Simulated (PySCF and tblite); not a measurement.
Values are calculated unless marked as measured or tabulated.
System: C6H10FN, numbered as in [F:1][C@H:2]1[CH2:3][NH:4][C:5]12[CH2:6][CH2:7][CH2:8]2.

For the pyramidal inversion at N4: electronic barrier 4.71 kcal/mol, zero-point change -1.02 kcal/mol, thermal and entropy terms at 298.15 K a further 0.08 kcal/mol (symmetry numbers apart). The minimum is C1, the saddle C1. Level: PBE0/pcSseg-1 + D3(BJ) on GFN2-xTB stationary points, with GFN2-xTB thermal terms. Rates follow Eyring's equation with the number of equivalent paths and no tunnelling. Programs: tblite and PySCF.

**Question.** How many equivalent paths lead out of the minimum?

**Answer.** 1: the symmetry number of the minimum is 1, that of the saddle displaced along its mode 1.

**Question.** Work out the rate at 298.15 K.

**Answer.** ΔG‡ = 3.77 kcal/mol; k_B T/h = 6.2×10¹² s⁻¹; exp(−ΔG‡/RT) = 0.0017; times 1 gives k = 1.1×10¹⁰ s⁻¹. Wigner's tunnelling factor for the 594i cm⁻¹ mode would be 1.34.

The run behind this (18 atoms in its input) took 67 s on one thread of Arm Neoverse V2, with a peak memory of 0.87 GiB. The host was shared with other jobs.
